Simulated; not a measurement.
Task: Charge is removed step by step from the 4d5/2 level of the bismuth ion Bi3+, starting from [Kr] 4d(3/2: 4, 5/2: 6) 4f14 5s2 5p6 5d10 6s2. Code: a radial shooting solver on a logarithmic mesh with Libxc functionals. Model: Dirac Kohn-Sham, PBE, spin-unpolarised, spherical densities, point nucleus. At the starting occupation the eigenvalue is -447.38 eV. Estimate the energy to remove one whole electron from this level, the eigenvalue at the end, and how far E(n) bends from a straight line.

Result: Delta-SCF 463.75 eV; final eigenvalue -480.39 eV; the deviation from the straight line is -4.126 eV at 0.5 electron removed, the largest on the grid computed. Slater's transition state (half an electron removed) gives 463.68 eV. Integrating minus the eigenvalue over the occupation (Janak's theorem) gives 463.75 eV. The mean slope of the eigenvalue, de/dn, is 33.0 eV per electron.

Cost: 11 timed runs behind this took 0.17 to 0.18 s of wall time each (median 0.18 s), on one thread (processor not recorded).
